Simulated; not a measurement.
```yaml
crystal:
  periodic: [false, false, false]
  atoms:
    - {symbol: B, position_ang: [0.420365, -0.734262, -3.288864]}
    - {symbol: O, position_ang: [0.440972, -0.745475, 0.345770]}
    - {symbol: C, position_ang: [-2.433068, -1.060162, 1.626467]}
    - {symbol: C, position_ang: [2.113441, 1.623180, 1.607394]}
    - {symbol: H, position_ang: [-3.432386, -3.019618, 0.600387]}
    - {symbol: H, position_ang: [-3.797188, 0.909097, 1.140350]}
    - {symbol: H, position_ang: [-2.199617, -1.371642, 4.033476]}
    - {symbol: H, position_ang: [1.042593, 3.766917, 1.124958]}
    - {symbol: H, position_ang: [2.293523, 1.274018, 4.013824]}
    - {symbol: H, position_ang: [4.303342, 1.550811, 0.563303]}
    - {symbol: H, position_ang: [3.043602, -0.716817, -3.920627]}
    - {symbol: H, position_ang: [-0.912916, 1.539047, -3.940642]}
    - {symbol: H, position_ang: [-0.882663, -3.015096, -3.905775]}
basis:
  gaussian: {orbitals: "6-31G*"}
total_charge: -1
magnetization: {spin_polarized: true, initial_magnetization: 1}
hamiltonian: {xc: {name: r2SCANh}}
```

```sh
$ dft run in.yaml --threads 4 --pin off --events-out ev --progress --plain --max-ram 3916MiB
```

Shortened log:

```
Functional definition: r2SCANh
862 factors; integrals over basis functions are off by at most 5.8e-4 eV
mean field evaluation 1: about -4834.1626 eV, gradient 8.2e1 eV
mean field evaluation 2: about -4523.2920 eV, gradient 2.0e2 eV
mean field evaluation 4: about -4622.1342 eV, gradient 1.4e2 eV
mean field evaluation 8: about -4894.5050 eV, gradient 4.2e0 eV
mean field evaluation 16: about -4897.8332 eV, gradient 3.6e-3 eV
mean field evaluation 32: about -4852.9640 eV, gradient 6.2e1 eV
mean field evaluation 64: about -4897.6527 eV, gradient 8.4e-1 eV
mean field evaluation 96: about -4897.3520 eV, gradient 1.9e-1 eV
mean field evaluation 128: about -4894.5265 eV, gradient 1.2e1 eV
mean field evaluation 160: about -4889.0156 eV, gradient 2.5e1 eV
mean field evaluation 192: about -4897.7487 eV, gradient 6.2e-1 eV
mean field evaluation 224: about -4897.2690 eV, gradient 4.2e0 eV
mean field evaluation 256: about -4897.5875 eV, gradient 1.0e0 eV
mean field -4897.83322241 eV, -179.9920510529 hartree, gradient 5.4e-6 eV, S^2 6.725664; 12 other end points of the search recorded, 0 dependent functions left out
reference -4897.83324054 eV, -179.9920517191 hartree; 18, 17 occupied and 60, 61 virtual orbitals, 862 factors
Total energy: -4897.83324054 eV, -179.9920517191 hartree
```

In this input the geometry is stretched to more than twice its size. Self-consistency was reached. The result belongs to that input, not to the species as meant.

The 6-31G sets use Cartesian d functions. The highest occupied level of an anion often lies above zero with these methods, and sets without diffuse functions describe the outer electron poorly. The charge -1 doublet is spin-contaminated (final ⟨S²⟩ up to 6.73, 0.75 for a pure state).

The run behind this (13 atoms in its input) took 39 s of wall time on 4 threads of Arm Neoverse V2. The host was shared, and the program was a development build.
